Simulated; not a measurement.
`BB1CN1` + `BC(=C)Br` → `BrB1CN1` + `BC(B)=C`  (redistribution)

Computed with an electronic-structure code on PBE0-D4/def2-TZVP structures; ΔE is electronic, products minus reactants. CCSD(T)/CBS is the MP2 limit (def2-TZVPP, def2-QZVPP) plus CCSD(T) − MP2 in def2-TZVPP, frozen cores. Functionals use def2-TZVPP. For Br outer-core shells are correlated without core-valence functions, which leaves a few kJ/mol of doubt a bond. Scalar relativity is left out up to krypton.

`BB1CN1`:

```xyz
9

B     0.294   -0.500    1.723
B    -0.115   -0.171    0.177
C     0.040    0.818   -1.058
N    -0.675   -0.434   -1.029
H     1.370   -0.951    1.994
H    -0.426   -0.230    2.641
H    -0.560    1.722   -1.140
H     0.994    0.859   -1.584
H    -0.922   -1.112   -1.726
```

`BC(=C)Br`:

Z-matrix (Å, degrees):
```
B
C 1 1.536
H 1 1.191 2 122.2
H 1 1.196 2 117.0 3 180.0
C 2 1.336 1 122.2 3 -179.8
Br 2 1.905 1 119.1 3 0.1
H 5 1.085 2 118.6 1 -0.1
H 5 1.085 2 123.6 1 179.9
```

`BrB1CN1`:

Z-matrix (Å, degrees):
```
C
B 1 1.549
N 1 1.480 2 52.4
H 1 1.089 2 121.5 3 -100.7
H 1 1.089 2 121.5 3 100.7
Br 2 1.883 1 154.2 3 180.0
H 3 1.002 1 135.0 2 -179.8
```

`BC(B)=C`:

Cartesian coordinates in Å:
```
B 0.153 -1.343 0.737
C 0.014 0.007 -0.007
B -1.315 0.775 -0.205
C 1.138 0.557 -0.521
H -0.795 -1.888 1.223
H 1.233 -1.859 0.831
H -1.312 1.817 -0.800
H -2.349 0.353 0.223
H 1.122 1.505 -1.057
H 2.111 0.077 -0.423
```

```
         level  ΔE (kcal/mol)
      PBE-QIDH          -31.8
CCSD/CBS(def2)          -31.5
```

Question: What does CCSD(T)/CBS give? (Best estimate.)

Answer: Computed: -31.0 kcal/mol. The listed levels differ from it by -0.8, -0.5 kcal/mol.

Largest T1 diagnostic among the species: 0.015.

From PBE to PBE0 (25 % exact exchange), in def2-TZVPP and without D4, ΔE moves by −3.0 kcal/mol. At CCSD(T), def2-SVP lies −3.2 kcal/mol from the extrapolated value and def2-TZVPP −0.1 kcal/mol.

CCSD(T)/CBS has its own doubt, a few kJ/mol and more with outer-core shells, so smaller differences from it don't rank the levels.

Wall-clock times of runs on species here (7 to 10 atoms): PBE0-D4/def2-TZVPP single point (4 runs), 1.8 to 4 s each; CCSD(T)/def2-SVP single point (4 runs), 2 to 7.5 s each; MP2/def2-QZVPP single point (4 runs), 14 to 30 s each; PBE0-D4/def2-TZVP relaxation (4 runs), 9.5 to 35 s each; CCSD(T)/def2-TZVPP single point (4 runs), 38 s to 2.1 min each; PBE0-D4/def2-TZVP vibrational analysis (4 runs), 78 s to 2.5 min each. They ran on 2 threads of various AMD EPYC and Arm Neoverse processors. The hosts were shared with other jobs. The program was a development build.
